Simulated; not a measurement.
Coupled-cluster diagnostics for VC₆⁺.

Geometry of the singlet (PBE-D4/def2-SVP):

```xyz
7

V     0.006    0.008    0.000
C    -2.373    1.813    1.232
C    -3.350    2.557    1.742
C    -1.420    1.090    0.738
C     2.369   -1.820   -1.232
C     3.346   -2.563   -1.742
C     1.423   -1.086   -0.738
```

Correlated methods freeze 11 core orbitals; core or outer-core shells of V are correlated, in sets that lack core-valence functions. Another isomer (singlet) lies 4.53 eV lower at PBE0-D4/def2-TZVP; other spin states weren't run for this one.

Question: Estimate the CCSD(T) correlation energy, the shares of MP2 and (T), T1 and the reference's ⟨S²⟩ for: charge 1, singlet, own geometry in def2-TZVP; and the rough time on 4 threads of Arm Neoverse V2 on a shared host.

Answer: 
| state | basis | correlation (eV) | MP2 share (%) | (T) share (%) | T1 | ⟨S²⟩ (pure) | wall time | remarks |
| --- | --- | --- | --- | --- | --- | --- | --- | --- |
| charge 1, singlet, own geometry | def2-TZVP | -35.902 | 92.2 | 7.8 | 0.057 | 0.00 (0.00) | 13 min | large T1, restricted SCF unstable |
Customary marks for T1 are 0.02 (closed shells), 0.045 (open shells) and about 0.05 (3d metals). T1 exceeds 0.02 in 1 of 1 rows and 0.045 in 1; the higher it lies, the less the single-reference result can be trusted.
